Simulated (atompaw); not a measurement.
## Pseudopotential generation for nitrogen (N): PAW (atompaw), LDA (PW92), scalar-relativistic.

atompaw 4.2.0.5 was run on this input:

```
N 7
LDA-PW scalarrelativistic loggrid 1500 logderivrange -4 5 226
2 2 0 0 0 0
2 1 2.5
0 0 0
c
v
v
1
2.05 1.55 1.95 1.45
y
1.6
n
y
1.85
n
custom polynom vanderbiltortho besselshape
2 0.5 ultrasoft
2.05
2.05
2.05
2.05
PWSCFOUT
UPFDX 0.0125d0 UPFXMIN -7.d0 UPFZMESH 7.d0
END
```

Command:

```bash
atompaw < N.input > N.log
```

The program printed (summary file):

```
Completed calculations for N (AE)

 Exchange-correlation type: LDA, Perdew-Wang correlation

 Radial integration grid is logarithmic
 r0 =   1.0695298E-03 h =   7.4867086E-03   n =      1500 rmax =   8.0000000E+01

 Scalar relativistic calculation

 AEatom converged in  20 iterations
   nz     =   7.00
   delta  =       6.287560519956E-17

 All Electron Orbital energies:
  n  l      occupancy      energy
  1  0      2.0000000E+00 -2.8612458E+01
  2  0      2.0000000E+00 -1.8327431E+00
  2  1      2.5000000E+00 -9.9836398E-01

 Total energy
   Total                    :     -107.72946222018606

 ---
 Completed calculations for N (SC)

 Exchange-correlation type: LDA, Perdew-Wang correlation

 Radial integration grid is logarithmic
 r0 =   1.0695298E-03 h =   7.4867086E-03   n =      1500 rmax =   8.0000000E+01

 Scalar relativistic calculation

 SCatom converged in   1 iterations
   nz     =   7.00
   delta  =       9.526339969219E-18

 Valence Electron Orbital energies:
  n  l      occupancy      energy
   2  0      2.0000000E+00 -1.8327431E+00
   2  1      2.5000000E+00 -9.9836398E-01

 Total energy
   Total                    :     -107.72946221948551
   Valence                  :      -26.39051326040435

 PAW parameters:
       lmax =            1
         rc =    2.0555003841925008
        irc =         1011
   rc_shape =    1.5579097308230050
    rc_vloc =    1.9504972847634781
    rc_core =    1.4563259281484151
   Vloc: Non norm-conserving form with l= 2;e=   5.0000E-01
   Projector type: polynomial pseudization + Vanderbilt ortho.
   Bessel compensation charge shape zeroed at   1.5579E+00

 Number of basis functions     4
 No.   n  nodes  l      Energy         Cp coeff         Occ
  1    2    1    0   -0.1832743E+01  0.8030456E+01  0.2000000E+01
  2  999    2    0    0.1600000E+01  0.3975350E+01  0.0000000E+00
  3    2    0    1   -0.9983640E+00 -0.5879261E+00  0.2500000E+01
  4  999    1    1    0.1850000E+01 -0.3526252E+02  0.0000000E+00

 Eigenvalues of overlap operator (in the basis of projectors):
    1        1.03753720E+00
    2        2.42363903E+00
    3        7.83156374E+00
    4        1.32546695E+02

 Orbital leakage outside PAW augmentation regions
   orb  is_core?  %out_of_sphere
   1 0    T           0.00
   2 0    F          10.10
   2 1    F          15.66

 Summary of PAW energies
   Total valence energy     :    -26.39051697050807
   Smooth energy            :      9.46836288997832
   One center               :    -35.85887986048638
   Smooth kinetic           :      5.91827018067506
   Vloc energy              :      0.68466451179553
   Smooth exch-corr         :     -2.76578780284503
   One-center xc            :     -9.16195933662519
```

The run took about 0.45 s on one core of a shared server CPU.
